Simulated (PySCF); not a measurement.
Isomers of C6H8S, one GFN2-xTB conformer each. Single-point energies are computed at PBE0/pcSseg-1 (PySCF, gas phase, no added dispersion term), electronic only.

```csv
SMILES,GFN2-xTB relative energy (kJ/mol)
C=CCC(=S)C=C,195.6
CSC1=CC=CC1,82.8
Cc1ccsc1C,0.0
```

Conformers: `[CH2:1]=[CH:2][CH2:3][C:4](=[S:5])[CH:6]=[CH2:7]` with C1–C2–C3–C4 -124°, C2–C3–C4–S5 -101°, C3–C4–C6–C7 -1°; `[CH3:1][S:2][C:3]1=[CH:4][CH:5]=[CH:6][CH2:7]1` with C1–S2–C3–C4 1°.

**Question.** What does PBE0/pcSseg-1 give for the same structures?

**Answer.** 
```tsv
SMILES	PBE0/pcSseg-1 E (Eh)	PBE0/pcSseg-1 (kJ/mol)	GFN2-xTB (kJ/mol)	point group
Cc1ccsc1C	-631.17067	0.0	0.0	–
CSC1=CC=CC1	-631.13797	85.9	82.8	–
C=CCC(=S)C=C	-631.10423	174.4	195.6	C1
```

Both levels put the same isomer lowest; measured from each level's own lowest isomer, the values differ by up to 21.2 kJ/mol (C=CCC(=S)C=C: 195.6 against 174.4). As drawn, the lowest has an aromatic ring, which the highest lacks; the highest has a C=S bond and a C=C bond outside aromatic rings, which the lowest lacks.

**Question.** Which frontier levels, dipoles and rotational constants go with these structures?

**Answer.** 
```
      SMILES  HOMO (eV, PBE0/pcSseg-1)  LUMO (eV)  dipole (D)     A, B, C (MHz)
   Cc1ccsc1C                     -6.38      -0.08        1.04  3224, 2384, 1394
 CSC1=CC=CC1                     -5.57      -0.49        0.89  5572, 1483, 1189
C=CCC(=S)C=C                     -6.43      -2.70        3.00  3074, 1590, 1130
```

Run times: 3 timed runs behind this (PBE0/pcSseg-1 NMR shielding; inputs of 15 atoms) needed 23 to 32 s of wall time each, on one thread of various Arm Neoverse and Intel Xeon processors. The hosts were shared with other jobs.
